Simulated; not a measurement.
S+, configuration [Ne] 3s2 3p(up 2, down 1) (spins set by hand, not the high-spin state).

Method: scalar-relativistic Kohn-Sham, r2SCAN, spin-polarised, spherical densities, finite nucleus; meta-GGA in the generalised Kohn-Sham scheme; Fermi nuclear charge, rms radius 3.2611 fm; computed with a radial shooting solver on a logarithmic mesh with Libxc functionals.

Energy parts (Ry):
total: -797.49955
kinetic: 800.61059
electron-nucleus: -1889.23232
Hartree: 341.70436
exchange-correlation: -50.58218

Orbitals (lengths in bohr, moments of r in powers of bohr; r(max) is where P^2 peaks):
1s up: occ. 1; eigenvalue (Ry) -178.7102; r(max) 0.06331
1s down: occ. 1; eigenvalue (Ry) -178.6945; r(max) 0.06331
2s up: occ. 1; eigenvalue (Ry) -16.78716; r(max) 0.3875
2s down: occ. 1; eigenvalue (Ry) -16.77789; r(max) 0.3876
2p up: occ. 3; eigenvalue (Ry) -12.58214; r(max) 0.3260
2p down: occ. 3; eigenvalue (Ry) -12.56398; r(max) 0.3263
3s up: occ. 1; eigenvalue (Ry) -2.13072; r(max) 1.395
3s down: occ. 1; eigenvalue (Ry) -2.02488; r(max) 1.397
3p up: occ. 2; eigenvalue (Ry) -1.29114; r(max) 1.551
3p down: occ. 1; eigenvalue (Ry) -1.19185; r(max) 1.557

The highest occupied level is 3p down at -16.216 eV. Summed over all electrons, <r^2> = 20.87 bohr^2, which gives a Langevin (diamagnetic) susceptibility term of -16.5 x 10^-6 cm^3/mol.

Run time: the run behind this took 0.17 s of wall time on one thread (processor not recorded).
